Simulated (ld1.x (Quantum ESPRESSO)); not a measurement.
## Building the PAW potential for berkelium (LDA (PZ), scalar-relativistic).

Input for ld1.x (Quantum ESPRESSO) 7.5:

```
&input
   title='Bk', zed=97., rel=1, dft='PZ', iswitch=3,
   config='[Rn] 5f9 6d0 7s1.75 7p0.25',
   nld=4, rlderiv=3.30, eminld=-4.0, emaxld=5.0, deld=0.02
 /
 &inputp
   pseudotype=3, lpaw=.true., tm=.true., lloc=-1, rcloc=1.95,
   nlcc=.true., new_core_ps=.true.,
   which_augfun='BESSEL', rmatch_augfun=0.85,
   file_pseudopw='Bk.UPF', file_wfcaegen='ae.wfc', file_wfcncgen='nc.wfc', file_beta='beta', file_chi='chi', file_wfcusgen='us.wfc'
 /
8
7S  1  0   1.75   0.00  2.75  3.05  0.0
7S  1  0   0.00   0.60  2.75  3.05  0.0
6P  2  1   6.00   0.00  2.35  2.70  0.0
7P  3  1   0.25   0.00  2.35  2.70  0.0
6D  3  2   0.00   0.00  2.15  2.80  0.0
6D  3  2   0.00   0.30  2.15  2.80  0.0
5F  4  3   9.00   0.00  1.05  1.15  0.0
5F  4  3   0.00   0.85  1.05  1.15  0.0
 &test
   configts(1)='5f9 6p6 6d0 7s1.75 7p0.25'
 /
```

Command:

```bash
ld1.x < Bk.in > Bk.out
```

The program printed (shortened: banner, matrices, multipoles, cross overlaps and the repeated all-electron block are left out):

```
[... start of the log left out ...]
     Estimated PAW energy =-1147.974588 Ryd

     ------------------- End of pseudopotential generation -------------------

     Computing logarithmic derivative in   3.30045

       Warning: n=1, l=0 expected 0 nodes, found 1
       Setting wfc to zero for this iteration
       (This warning will only be printed once per wavefunction)

       Zero norm: self consistency problem; state:  4 (l=  0, j=0.0)

       Warning: n=2, l=1 expected 0 nodes, found 1
       Setting wfc to zero for this iteration
       (This warning will only be printed once per wavefunction)

       Zero norm: self consistency problem; state:  2 (l=  1, j=0.0)
       Zero norm: self consistency problem; state:  4 (l=  0, j=0.0)

       Warning: n=4, l=3 expected 0 nodes, found 1
       Setting wfc to zero for this iteration
       (This warning will only be printed once per wavefunction)

       Zero norm: self consistency problem; state:  4 (l=  0, j=0.0)
       Zero norm: self consistency problem; state:  1 (l=  3, j=0.0)
       Zero norm: self consistency problem; state:  1 (l=  3, j=0.0)
       Zero norm: self consistency problem; state:  4 (l=  0, j=0.0)

 %%%%%%%%%%%%%%%%%%%%%%%%%%%%%%%%%%%%%%%%%%%%%%%%%%%%%%%%%%%%%%%%%%%%%%%%%%%%%%
     Error in routine new_paw_hamiltonian (1):
     negative rho
 %%%%%%%%%%%%%%%%%%%%%%%%%%%%%%%%%%%%%%%%%%%%%%%%%%%%%%%%%%%%%%%%%%%%%%%%%%%%%%

     stopping ...
```

The run stopped because the pseudo-density turned negative during the self-consistent test, most likely because a state had been found with a wrong node count and its wave set to zero before.

The run took about 1.2 s on one core of a shared server CPU.
